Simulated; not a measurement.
Problem. Species: Cf XX. Configuration: [Xe] 4f14 5d10 6s1. Method: Dirac Kohn-Sham, PBE, spin-unpolarised, spherical densities, point nucleus; computed with a radial shooting solver on a logarithmic mesh with Libxc functionals. Some entries of the table are withheld. Estimate them.

orbital,occ.,eigenvalue (eV),r(max) (bohr),<r> (bohr)
1s1/2,2,-135862.7,0.007182,0.01237
2s1/2,2,-26330.54,0.04389,0.05106
2p1/2,2,-25439.83,0.03074,0.04099
2p3/2,4,-20166.78,0.04050,0.05209
3s1/2,2,-7082.489,0.1244,0.1334
3p1/2,2,(1),(2),0.1249
3p3/2,4,(3),(4),0.1448
3d3/2,4,-4829.725,0.1025,(5)
3d5/2,6,-4589.131,0.1075,(6)
4s1/2,2,-2164.694,0.2758,0.2879
4p1/2,2,-1980.751,0.2713,0.2853
4p3/2,4,-1646.891,0.3077,0.3232
4d3/2,4,-1361.090,(7),0.3172
4d5/2,6,-1301.117,(8),0.3281
4f5/2,6,-925.4431,0.2547,0.3111
4f7/2,8,-908.8966,0.2590,0.3163
5s1/2,2,-790.7169,0.5601,0.5796
5p1/2,2,-714.7554,(9),0.5955
5p3/2,4,-624.6071,(10),0.6651
5d3/2,4,-511.3724,0.6723,0.7088
5d5/2,6,-496.6545,0.6921,0.7287
6s1/2,1,-385.0707,1.060,1.068

Solution. 
(1) 3p1/2 eigenvalue (eV): -6680.388
(2) 3p1/2 r(max) (bohr): 0.1147
(3) 3p3/2 eigenvalue (eV): -5444.622
(4) 3p3/2 r(max) (bohr): 0.1340
(5) 3d3/2 <r> (bohr): 0.1244
(6) 3d5/2 <r> (bohr): 0.1301
(7) 4d3/2 r(max) (bohr): 0.2943
(8) 4d5/2 r(max) (bohr): 0.3045
(9) 5p1/2 r(max) (bohr): 0.5717
(10) 5p3/2 r(max) (bohr): 0.6405

Run time: the run behind this took 0.17 s of wall time on one thread (processor not recorded).
